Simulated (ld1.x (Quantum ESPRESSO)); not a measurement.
Pseudopotential generation for Gd (Z = 64): TM, PBEsol, non-relativistic.

The input file (ld1.x (Quantum ESPRESSO) 7.5):

```
&input
   title='Gd', zed=64., rel=0, dft='PBESOL', iswitch=3,
   config='[Xe] 4f7 5d1 6s1 6p0',
   nld=4, rlderiv=4.55, eminld=-3.0, emaxld=5.0, deld=0.02
 /
 &inputp
   pseudotype=2, tm=.true., lloc=0,
   nlcc=.true., rcore=0.95,
   file_pseudopw='Gd.UPF', file_wfcaegen='ae.wfc', file_wfcncgen='nc.wfc', file_beta='beta', file_chi='chi'
 /
4
6P  2  1   0.00   0.00  4.20  4.20  0.0
5D  3  2   1.00   0.00  1.90  1.90  0.0
4F  4  3   7.00   0.00  0.95  0.95  0.0
6S  1  0   1.00   0.00  2.70  2.70  0.0
 &test
   configts(1)='4f7 5d1 6s1 6p0'
 /
```

Command:

```bash
ld1.x < Gd.in > Gd.out
```

Resulting log (shortened: banner, matrices, multipoles, cross overlaps and the repeated all-electron block are left out):

```
Program LD1 v.7.5
     --------------------------- All-electron run ----------------------------

     Gd

     atomic number is 64.00
     dft =PBESOL   lsd =0 sic =0 latt =0  beta=0.20 tr2=1.0E-14
     Exchange-correlation= PBESOL
                           (   1   4  10   8   0   0   0)
     mesh =1263 r(mesh) = 101.10069 a.u. xmin = -7.00 dx = 0.01250
     1 Ry =  13.60569312 eV

     n l     nl                  e(Ry)          e(Ha)          e(eV)
     1 0     1S 1( 2.00)     -3459.3833     -1729.6917    -47067.3081
     2 0     2S 1( 2.00)      -551.3784      -275.6892     -7501.8853
     2 1     2P 1( 6.00)      -524.6622      -262.3311     -7138.3933
     3 0     3S 1( 2.00)      -122.0337       -61.0169     -1660.3535
     3 1     3P 1( 6.00)      -110.1369       -55.0685     -1498.4895
     4 0     4S 1( 2.00)       -24.4615       -12.2307      -332.8153
     4 1     4P 1( 6.00)       -19.8099        -9.9049      -269.5273
     3 2     3D 1(10.00)       -87.9506       -43.9753     -1196.6286
     5 0     5S 1( 2.00)        -3.6605        -1.8303       -49.8038
     5 1     5P 1( 6.00)        -2.3996        -1.1998       -32.6482
     4 2     4D 1(10.00)       -11.5144        -5.7572      -156.6615
     4 3     4F 1( 7.00)        -1.4141        -0.7071       -19.2400
     5 2     5D 1( 1.00)        -0.6668        -0.3334        -9.0719
     6 0     6S 1( 1.00)        -0.6368        -0.3184        -8.6637
     6 1     6P 1( 0.00)        -0.4191        -0.2096        -5.7028

     final scf error:  9.0E-15 reached in  30 iterations

     Etot =  -21639.092453 Ry,  -10819.546227 Ha, -294414.851382 eV

     Ekin =   21631.971280 Ry,   10815.985640 Ha,  294317.962882 eV
     Encl =  -51319.075561 Ry,  -25659.537780 Ha, -698231.593437 eV
     Eh   =    8518.490961 Ry,    4259.245480 Ha,  115899.973882 eV
     Exc  =    -470.479133 Ry,    -235.239567 Ha,   -6401.194708 eV

     normalization and overlap integrals

     s(1S/1S) =  1.000000  <r> =   0.0237  <r2> =    0.0008  r(max) =   0.0156
     s(2S/2S) =  1.000000  <r> =   0.1009  <r2> =    0.0119  r(max) =   0.0866
     s(2P/2P) =  1.000000  <r> =   0.0856  <r2> =    0.0089  r(max) =   0.0674
     s(3S/3S) =  1.000000  <r> =   0.2607  <r2> =    0.0774  r(max) =   0.2414
     s(3P/3P) =  1.000000  <r> =   0.2504  <r2> =    0.0725  r(max) =   0.2268
     s(4S/4S) =  1.000000  <r> =   0.5876  <r2> =    0.3893  r(max) =   0.5440
     s(4P/4P) =  1.000000  <r> =   0.6013  <r2> =    0.4109  r(max) =   0.5508
     s(3D/3D) =  1.000000  <r> =   0.2222  <r2> =    0.0579  r(max) =   0.1811
     s(5S/5S) =  1.000000  <r> =   1.4215  <r2> =    2.2717  r(max) =   1.2727
     s(5P/5P) =  1.000000  <r> =   1.5965  <r2> =    2.8914  r(max) =   1.3890
     s(4D/4D) =  1.000000  <r> =   0.6363  <r2> =    0.4692  r(max) =   0.5577
     s(4F/4F) =  1.000000  <r> =   0.8243  <r2> =    0.8775  r(max) =   0.5577
     s(5D/5D) =  1.000000  <r> =   2.4721  <r2> =    7.2663  r(max) =   1.8750
     s(6S/6S) =  1.000000  <r> =   3.8638  <r2> =   16.7435  r(max) =   3.4165
     s(6P/6P) =  1.000000  <r> =   4.7237  <r2> =   25.0885  r(max) =   4.1211

     ------------------------ End of All-electron run ------------------------

     --------------------- Generating NC pseudopotential ---------------------

      Generating local pot.: lloc=0, matching radius rcloc =   2.7000

      Computing core charge for nlcc:

       r > 0.95 : true rho core
       r < 0.95 : rho core = a sin(br)/r    a=  19.89  b=   2.61

      Integrated core pseudo-charge :  16.22

      Wfc   6P  rcut= 4.225  Using Troullier-Martins method

      Wfc   5D  rcut= 1.899  Using Troullier-Martins method

      Wfc   4F  rcut= 0.943  Using Troullier-Martins method

     ------------------- End of pseudopotential generation -------------------

     Computing logarithmic derivative in   4.52622
     Computing logarithmic derivative in   4.52622
     Computing the partial wave expansion
       no projector for channel:   0
     R is outside the sphere for l=    1 j= 0.00
     R is outside the sphere for l=    2 j= 0.00
     R is outside the sphere for l=    3 j= 0.00

     ---------------------- Testing the pseudopotential ----------------------

     Gd

     atomic number is 64.00   valence charge is 10.00
     dft =PBESOL   lsd =0 sic =0 latt =0  beta=0.20 tr2=1.0E-14
     mesh =1263 r(mesh) = 101.10069 xmin = -7.00 dx = 0.01250

     n l     nl             e AE (Ry)        e PS (Ry)    De AE-PS (Ry)
     4 3     4F   1( 7.00)       -1.41412       -1.41411       -0.00000
     3 2     5D   1( 1.00)       -0.66678       -0.66677       -0.00000
     1 0     6S   1( 1.00)       -0.63677       -0.63677       -0.00000
     2 1     6P   1( 0.00)       -0.41915       -0.41915       -0.00000

     eps = 4.8E-15  iter =  9

     Etot =  -21639.092453 Ry,  -10819.546227 Ha, -294414.851382 eV
     Etotps =  -100.957675 Ry,     -50.478837 Ha,   -1373.599140 eV

     Ekin =     259.085882 Ry,     129.542941 Ha,    3525.043000 eV
     Encl =    -126.482190 Ry,     -63.241095 Ha,   -1720.877862 eV
     Ehrt =      66.356208 Ry,      33.178104 Ha,     902.822197 eV
     Ecxc =     -44.988610 Ry,     -22.494305 Ha,    -612.101226 eV
     (Ecc =     -24.956055 Ry,     -12.478027 Ha,    -339.544423 eV)
     Epseu=    -254.928964 Ry,    -127.464482 Ha,   -3468.485250 eV

     ---------------------- End of pseudopotential test ----------------------
```

Generation and configuration tests took about 1.9 s on one core of a shared server CPU.

Transferability test of the new file with ld1.x, input:

```
&input
   title='Gd', zed=64., rel=0, dft='PBESOL', iswitch=2,
   config='[Xe] 4f7 5d1 6s1 6p0'
 /
 &test
   file_pseudo='Gd.UPF', nconf=8,
   configts(1)='4f7 5d1 6s1 6p0',
   configts(2)='4f7 5d1 6s2 6p0',
   configts(3)='4f7 5d1 6s0 6p0',
   configts(4)='4f7 5d0 6s0 6p0',
   configts(5)='4f8 5d1 6s0 6p0',
   configts(6)='4f7 5d1 6s1.5 6p0',
   configts(7)='4f8 5d0 6s1 6p0',
   configts(8)='4f6 5d2 6s2 6p0'
 /
```

```bash
ld1.x < Gd.test.in > Gd.test.out
```

Pseudopotential blocks of its output, shortened (energy terms left out; the distinct warnings before each block abridged to one line each):

```
     ---------------------- Testing the pseudopotential ----------------------

     n l     nl             e AE (Ry)        e PS (Ry)    De AE-PS (Ry)
     4 3     4F   1( 7.00)       -1.41412       -1.41411       -0.00000
     3 2     5D   1( 1.00)       -0.66678       -0.66678       -0.00000
     1 0     6S   1( 1.00)       -0.63677       -0.63677       -0.00000
     2 1     6P   1( 0.00)       -0.41915       -0.41915       -0.00000

     eps = 4.4E-15  iter = 10

     Etot =  -21639.092454 Ry,  -10819.546227 Ha, -294414.851394 eV
     Etotps =  -100.957675 Ry,     -50.478837 Ha,   -1373.599141 eV

     ---------------------- End of pseudopotential test ----------------------

          ---------------------- Testing the pseudopotential ----------------------

     n l     nl             e AE (Ry)        e PS (Ry)    De AE-PS (Ry)
     4 3     4F   1( 7.00)       -0.96398       -0.96930        0.00532  !
     3 2     5D   1( 1.00)       -0.24422       -0.24517        0.00095
     1 0     6S   1( 2.00)       -0.27933       -0.27973        0.00039
     2 1     6P   1( 0.00)       -0.10549       -0.10589        0.00040

     eps = 3.1E-15  iter = 12

     Etot =  -21639.547532 Ry,  -10819.773766 Ha, -294421.043036 eV
     Etotps =  -101.412912 Ry,     -50.706456 Ha,   -1379.792966 eV
     dEtot_ae =      -0.455077 Ry
     dEtot_ps =      -0.455238 Ry,   Delta E=       0.000161 Ry

     ---------------------- End of pseudopotential test ----------------------

          ---------------------- Testing the pseudopotential ----------------------

     n l     nl             e AE (Ry)        e PS (Ry)    De AE-PS (Ry)
     4 3     4F   1( 7.00)       -1.93938       -1.95156        0.01218  !
     3 2     5D   1( 1.00)       -1.14759       -1.15400        0.00641  !
     1 0     6S   1( 0.00)       -1.02051       -1.02542        0.00491
     2 1     6P   1( 0.00)       -0.75885       -0.76089        0.00203

     eps = 1.3E-15  iter =  9

     Etot =  -21638.266196 Ry,  -10819.133098 Ha, -294403.609575 eV
     Etotps =  -100.129998 Ry,     -50.064999 Ha,   -1362.338026 eV
     dEtot_ae =       0.826258 Ry
     dEtot_ps =       0.827677 Ry,   Delta E=      -0.001418 Ry

     ---------------------- End of pseudopotential test ----------------------

          Warning: n=4, l=3 expected 0 nodes, found 1
     ---------------------- Testing the pseudopotential ----------------------

     n l     nl             e AE (Ry)        e PS (Ry)    De AE-PS (Ry)
     4 3     4F   1( 7.00)       -2.78387       -2.88991        0.10604  !
     3 2     5D   1( 0.00)       -1.86051       -1.90601        0.04550  !
     1 0     6S   1( 0.00)       -1.55445       -1.60348        0.04903  !
     2 1     6P   1( 0.00)       -1.23052       -1.24484        0.01432  !

     eps = 1.5E-17  iter =  7

     Etot =  -21636.768985 Ry,  -10818.384493 Ha, -294383.238987 eV
     Etotps =   -98.608087 Ry,     -49.304044 Ha,   -1341.631373 eV
     dEtot_ae =       2.323469 Ry
     dEtot_ps =       2.349588 Ry,   Delta E=      -0.026118 Ry

     ---------------------- End of pseudopotential test ----------------------

          ---------------------- Testing the pseudopotential ----------------------

     n l     nl             e AE (Ry)        e PS (Ry)    De AE-PS (Ry)
     4 3     4F   1( 8.00)       -0.75199       -0.42297       -0.32902  !
     3 2     5D   1( 1.00)       -0.44244       -0.41571       -0.02674  !
     1 0     6S   1( 0.00)       -0.51372       -0.52585        0.01213  !
     2 1     6P   1( 0.00)       -0.33012       -0.34706        0.01693  !

     eps = 7.7E-15  iter = 10

     Etot =  -21639.589391 Ry,  -10819.794695 Ha, -294421.612557 eV
     Etotps =  -101.269362 Ry,     -50.634681 Ha,   -1377.839856 eV
     dEtot_ae =      -0.496936 Ry
     dEtot_ps =      -0.311687 Ry,   Delta E=      -0.185249 Ry

     ---------------------- End of pseudopotential test ----------------------

          ---------------------- Testing the pseudopotential ----------------------

     n l     nl             e AE (Ry)        e PS (Ry)    De AE-PS (Ry)
     4 3     4F   1( 7.00)       -1.17862       -1.18072        0.00211
     3 2     5D   1( 1.00)       -0.44709       -0.44739        0.00030
     1 0     6S   1( 1.50)       -0.45360       -0.45374        0.00014
     2 1     6P   1( 0.00)       -0.25738       -0.25765        0.00026

     eps = 4.9E-15  iter = 14

     Etot =  -21639.364767 Ry,  -10819.682383 Ha, -294418.556390 eV
     Etotps =  -101.230006 Ry,     -50.615003 Ha,   -1377.304393 eV
     dEtot_ae =      -0.272312 Ry
     dEtot_ps =      -0.272331 Ry,   Delta E=       0.000019 Ry

     ---------------------- End of pseudopotential test ----------------------

          ---------------------- Testing the pseudopotential ----------------------

     n l     nl             e AE (Ry)        e PS (Ry)    De AE-PS (Ry)
     4 3     4F   1( 8.00)       -0.92447       -0.60992       -0.31455  !
     3 2     5D   1( 0.00)       -0.55935       -0.52901       -0.03034  !
     1 0     6S   1( 1.00)       -0.59461       -0.59883        0.00422
     2 1     6P   1( 0.00)       -0.39478       -0.40454        0.00977  !

     eps = 6.0E-15  iter = 14

     Etot =  -21639.643363 Ry,  -10819.821682 Ha, -294422.346893 eV
     Etotps =  -101.360858 Ry,     -50.680429 Ha,   -1379.084722 eV
     dEtot_ae =      -0.550909 Ry
     dEtot_ps =      -0.403183 Ry,   Delta E=      -0.147726 Ry

     ---------------------- End of pseudopotential test ----------------------

          ---------------------- Testing the pseudopotential ----------------------

     n l     nl             e AE (Ry)        e PS (Ry)    De AE-PS (Ry)
     4 3     4F   1( 6.00)       -1.49444       -1.74482        0.25037  !
     3 2     5D   1( 2.00)       -0.32703       -0.32689       -0.00014
     1 0     6S   1( 2.00)       -0.29504       -0.29038       -0.00466
     2 1     6P   1( 0.00)       -0.10803       -0.09269       -0.01534  !

     eps = 7.8E-15  iter = 15

     Etot =  -21638.607941 Ry,  -10819.303971 Ha, -294408.259257 eV
     Etotps =  -100.333997 Ry,     -50.166999 Ha,   -1365.113574 eV
     dEtot_ae =       0.484513 Ry
     dEtot_ps =       0.623678 Ry,   Delta E=      -0.139164 Ry

     ---------------------- End of pseudopotential test ----------------------
```
